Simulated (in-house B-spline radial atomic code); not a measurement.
Orbital energies and mean radii along the 107-electron series, configuration [Rn] 5f14 6d5 7s2. The effective charge is n√(-2ε), a non-relativistic measure. Computed with a B-spline radial code for spherical atoms: Dirac-Hartree-Fock, average of the configuration, finite nuclei.

For ions that NIST doesn't list, the configuration is carried over from the isoelectronic series.

```tsv
ion	Z	energy of 7s1/2 (Eh)	mean radius of 7s1/2 (bohr)	energy of 6p1/2 (Eh)	mean radius of 6p1/2 (bohr)	energy of 6p3/2 (Eh)	mean radius of 6p3/2 (bohr)	energy of 5f7/2 (Eh)	mean radius of 5f7/2 (bohr)	effective charge of 7s1/2
Bh	107	-0.3404	2.998	-2.8427	1.156	-1.7354	1.4106	-1.6963	0.83778	5.7758
Hs+	108	-0.6624	2.6756	-3.4462	1.1198	-2.2273	1.3638	-2.3339	0.80858	8.057
Mt2+	109	-1.0386	2.4432	-4.133	1.0847	-2.7902	1.3183	-3.0589	0.78187	10.089
Ds3+	110	-1.4609	2.2639	-4.8884	1.0512	-3.4096	1.2754	-3.8557	0.75737	11.965
Rg4+	111	-1.925	2.1188	-5.7051	1.0193	-4.078	1.2351	-4.7159	0.73477	13.735
Cn5+	112	-2.4283	1.9974	-6.579	0.98892	-4.7911	1.1975	-5.6344	0.71384	15.426
Fl7+	114	-3.5464	1.8025	-8.4901	0.93269	-6.3406	1.1295	-7.6331	0.67618	18.643
Mc8+	115	-4.1594	1.722	-9.5251	0.90661	-7.1736	1.0987	-8.7089	0.65914	20.19
Lv9+	116	-4.8076	1.6499	-10.612	0.88177	-8.0438	1.0698	-9.8334	0.64312	21.706
Ts10+	117	-5.4907	1.5847	-11.752	0.85807	-8.9503	1.0425	-11.005	0.62803	23.197
Og11+	118	-6.2086	1.5253	-12.945	0.83541	-9.8924	1.0169	-12.224	0.61376	24.667
```

Problem. How does the screening of 7s1/2 change?

Solution. Z less the effective charge goes from 101.22 at Z = 107 to 93.33 at Z = 118.

Cost: 11 timed runs behind this took 1.8 to 2.7 s of wall time each (median 2.2 s), on one thread (processor not recorded).
